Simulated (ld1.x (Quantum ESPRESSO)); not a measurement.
## lead: excitation energies, all-electron against TM

| Property | Result |
| --- | --- |
| Element | lead (Pb) |
| Generator | ld1.x (Quantum ESPRESSO) 7.5 |
| Type | norm-conserving Troullier–Martins (Kleinman–Bylander form) |
| Functional | LDA (PZ) |
| Relativity | fully relativistic |
| Frozen core | [Xe] 4f14 |
| Valence charge | 14 |
| Reference configuration | 5d10 6s2 6p2 |
| Partial waves | 6s (bound): rc 1.45 bohr; 6p (bound): rc 2.55 bohr; 5d (bound): rc 1.75 bohr |
| Local potential | all-electron potential smoothed inside 1.60 bohr (lloc = -1) |
| Core correction | none |

Open shells are filled in proportion to 2j + 1 (rel_dist='average').

Energies are relative to the spin-unpolarised reference configuration 5d10 6s2 6p2; without spin polarisation the order of configurations can differ from experiment. Not all tests gave a result: 4 of 7 tests not solved or not reliable. Left out of the table: 5d10 6s2 6p1 (solver errors, printed error +756 meV); 5d10 6s2 6p1.5 (solver errors, printed error -891 meV); 5d9 6s2 6p3 (solver errors, printed error -32.7 eV); 5d10 6s1 6p2 (solver errors, printed error -1461 eV).

```csv
valence configuration,charge,ΔE all-electron (eV),error AE − PS (meV)
5d10 6s2 6p0,+2,20.881,-5.7
5d10 6s1 6p0,+3,53.752,+24
5d10 6s0 6p0,+4,96.933,+134
```

Levels in the configuration 5d10 6s0 6p0:

| level | all-electron (eV) | pseudo (eV) |
| --- | --- | --- |
| 5d j=3/2 | -63.541 | -63.433 |
| 5d j=5/2 | -60.796 | -60.691 |

These tests converged, but a pseudo level misses the all-electron one widely, so the file describes the atom poorly there or has found another state: 5d10 6s1 6p0: empty 6p by 3.8 eV; 5d10 6s0 6p0: empty 6p by 7.2 eV.

Note: ghost states, extra bound levels that the all-electron valence spectrum of the same l lacks: s at -70.4 eV, p3/2 at -23.6 eV, p1/2 at -7.1 eV. A true bound ghost makes a file unfit for plane-wave use.

Time and hardware: the calculation behind this needed 3 s on one thread (processor not recorded).
